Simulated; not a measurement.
`C[Si]1(C)C[SiH2]1` + NH₃ → `C[Si]1(N)C[SiH2]1` + CH₄ at 500 K and 1 bar (ligand exchange at the Si–C bond).

Program: an electronic-structure code. Geometries: PBE0-D4/def2-TZVP. ΔE: electronic, gas phase. CBS: MP2 limit from def2 TZ/QZ plus the TZ coupled-cluster correction, frozen cores. This one scheme is used for every species. One conformer a species, not always the lowest. Close contacts that the SMILES don't draw, and that count in the energies: H···Si 1.63 Å in `C[Si]1(C)C[SiH2]1`; H···Si 1.65 Å in `C[Si]1(N)C[SiH2]1`.

```json
{"species": "`C[Si]1(C)C[SiH2]1`", "CCSD(T)/CBS energy (Eh)": "-698.31628", "H − E (kJ/mol)": "366.3", "S (J/(mol·K))": "450.7"}
{"species": "NH₃", "CCSD(T)/CBS energy (Eh)": "-56.50880", "H − E (kJ/mol)": "108.2", "S (J/(mol·K))": "211.8"}
{"species": "`C[Si]1(N)C[SiH2]1`", "CCSD(T)/CBS energy (Eh)": "-714.38540", "H − E (kJ/mol)": "337.6", "S (J/(mol·K))": "445.6"}
{"species": "CH₄", "CCSD(T)/CBS energy (Eh)": "-40.46206", "H − E (kJ/mol)": "135.6", "S (J/(mol·K))": "206.8"}
```

H − E and S are ideal-gas, rigid-rotor, harmonic terms from PBE0-D4/def2-TZVP, for one conformer and one mirror image of each species. 1 Eh = 2625.50 kJ/mol, R = 8.31446 J/(mol·K).

**Question.** By hand: ΔE, ΔH, ΔS and ΔG.

**Answer.** ΔE = (-714.38540) + (-40.46206) − (-698.31628) − (-56.50880) = -0.02238 Eh = -58.8 kJ/mol. Δ(H − E) = 337.6 + 135.6 − 366.3 − 108.2 = -1.3, so ΔH = -60.1 kJ/mol. ΔS = 445.6 + 206.8 − 450.7 − 211.8 = -10.1 J/(mol·K). ΔG = -60.1 − 500 × (-10.1)/1000 = -55.1 kJ/mol.

**Question.** By hand: the equilibrium constant, and the temperature at which ΔG would vanish if ΔH and ΔS stayed fixed.

**Answer.** log₁₀ K = −ΔG/(RT ln 10) = 5.8. ΔG = 0 at ΔH/ΔS = 5950 K, far beyond where these terms or the molecules hold.

The number of gas molecules stays the same, so ΔS is small and ΔH decides. A doubt of 5 kJ/mol in ΔE shifts log₁₀ K by 0.5 here. Other conformers and mirror images would add mixing entropy, several J/(mol·K) or more a flexible species. These are equilibria of isolated gas molecules and say nothing of rates. Largest T1 diagnostic: 0.013 (customary marks: 0.02 for closed shells, 0.045 for open ones).

Wall-clock times of runs on species here (4 to 15 atoms): PBE0-D4/def2-TZVP relaxation (4 runs), 0.85 to 48 s each; PBE0-D4/def2-TZVP vibrational analysis (4 runs), 1.7 s to 5.2 min each. They ran on 2 to 4 threads of various AMD EPYC and Intel Xeon processors (where recorded). Some hosts were shared, and the program was a development build.
